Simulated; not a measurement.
The numbers below are computed, except where a source is named.
All-electron atom: the meitnerium ion Mt84+ in [Ar] 3d7 (the NIST ground configuration).

Code: a radial shooting solver on a logarithmic mesh with Libxc functionals. Model: Dirac Kohn-Sham, PBE, spin-unpolarised, spherical densities, point nucleus; open shells fill j = l - 1/2 first.

Energy parts (hartree):
part                       energy
total                 -35859.4843
kinetic                53364.0531
electron-nucleus      -92828.2676
Hartree                 3997.9148
exchange-correlation    -393.1847

Orbitals (lengths in bohr, moments of r in powers of bohr):
orbital  occ.  eigenvalue (hartree)      <r>
1s1/2       2             -6835.233  0.01026
2s1/2       2             -1571.141  0.04205
2p1/2       2             -1530.502  0.03301
2p3/2       4             -1184.467  0.04578
3s1/2       2             -583.9033   0.1086
3p1/2       2             -567.3298   0.1006
3p3/2       4             -478.2622   0.1213
3d3/2       4             -457.1723   0.1030
3d5/2       3             -440.9014   0.1087
4s1/2       0             -296.2092   0.2128
4p1/2       0             -288.9974   0.2067
4p3/2       0             -255.7274   0.2351

The highest occupied level is 3d5/2 at -11997.5 eV. For comparison, the ionisation energy in NIST's Atomic Spectra Database is 12100 eV (theoretical). In exact Kohn-Sham theory the highest level is minus the ionisation energy, but local and semilocal functionals leave it too shallow, through self-interaction and a potential that decays too fast; potentials with the right tail come closer.

Beside tabulated values, note that spin-unpolarised runs miss the spin-polarisation part of the exchange energy of open shells.

Cost: the run behind this took 0.09 s on one thread (processor not recorded).
